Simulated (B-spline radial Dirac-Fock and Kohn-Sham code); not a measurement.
The L2-M45M45 Auger spectrum of Rn²⁷⁺

System: the Rn²⁷⁺ ion, [Kr] 4d10 4f13.

Input of the calculation (task.json; shells as n, l, electrons):

```json
{"items": [{
  "Z": 86,
  "q": 27,
  "cfg": [[1, 0, 2], [2, 0, 2], [2, 1, 6], [3, 0, 2], [3, 1, 6], [3, 2, 10], [4, 0, 2], [4, 1, 6], [4, 2, 10], [4, 3, 13]],
  "A": 222,
  "rrms": 5.6915,
  "do": ["binding", "quiet", "double"]
}]}
```

Run with: `python xray_run.py task.json out`

Method: multi-electron Dirac-Fock with separately optimised hole states, Breit and Lamb-shift corrections added in first order. Computed with a radial B-spline solver. The two-hole levels come from diagonalising the Coulomb interaction among the jj configurations; intensities are independent-particle Coulomb rates. Kinetic energies are from the vacuum level. The model has no electron correlation. Open outer shells are spectators and are not coupled to the holes.

```
kinetic energy (eV)  J  leading jj holes (weight)  leading LS term (weight)  intensity (%)
            10407.9  0                M4M4 (1.00)                ³P0 (0.53)            2.0
            10436.1  2                M4M4 (1.00)                ³F2 (0.63)           17.3
            10554.2  4                M4M5 (1.00)                ¹G4 (0.85)           67.7
            10555.4  1                M4M5 (1.00)                ³P1 (1.00)            1.1
            10560.7  2                M4M5 (1.00)                ³P2 (0.51)            1.3
            10572.1  3                M4M5 (1.00)                ³F3 (1.00)            8.4
            10664.8  0                M5M5 (1.00)                ¹S0 (0.53)            0.2
            10688.4  2                M5M5 (1.00)                ¹D2 (0.49)            1.6
            10698.6  4                M5M5 (1.00)                ³F4 (0.85)            0.5
```

The strongest line, by its leading LS label ¹G4, lies at 10554.2 eV. The mean weight of the leading component is 1.00 in jj and 0.71 in LS coupling, so jj labels describe these levels better.
